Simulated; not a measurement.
`O[SiH](S)I`. Charge 0, multiplicity 1. I takes the def2 core potential.

```xyz
7

O    -1.3667   -1.0166    0.1266
Si   -0.0001   -0.1725    0.4062
S    -0.2239    1.7740   -0.4277
I     1.9768   -1.2390   -0.5672
H    -1.6552   -1.1143   -0.7836
H     0.1762   -0.1796    1.8690
H     1.0929    1.9479   -0.6233
```

(1) What are the harmonic wavenumbers in cm⁻¹ at PBE0-D4/def2-TZVP (finite differences of forces, unscaled)? (Estimate.)

(2) Is this a minimum?

(3) Give the ideal-gas thermochemistry at 298.15 K and 1 bar (rigid rotor, harmonic oscillator; point group C1, symmetry number 1).

(4) And at 400, 500, 600, 800 and 1000 K?

(5) Rotational constants (cm⁻¹)?

Answers

(1) The program gave: 112, 150, 177, 247, 325, 365, 527, 718, 771, 794, 872, 941, 2279, 2721, 3903.

(2) Yes, all 15 modes are real.

(3) Zero-point energy 89.1 kJ/mol; H(298) − E = 108.9 kJ/mol; entropy 354.2 J/(mol·K), of which translation 175.3, rotation 120.4, vibration 58.6; G(298) − E = 3.3 kJ/mol.

(4) 
```tsv
T (K)	H − E (kJ/mol)	S (J/mol/K)	G − E (kJ/mol)
400	119.3	384.2	-34.3
500	130.5	409.1	-74.0
600	142.4	430.7	-116.0
800	167.4	466.7	-205.9
1000	193.8	496.1	-302.3
```

(5) 0.1362, 0.03651, 0.03018.

Wall-clock times of runs on this molecule (7 atoms): PBE0-D4/def2-TZVP relaxation, 21 s; PBE0-D4/def2-TZVP vibrational analysis, 61 s. They ran on 4 threads of Intel Xeon Platinum 8488C. The hosts were shared, and the program was a development build.
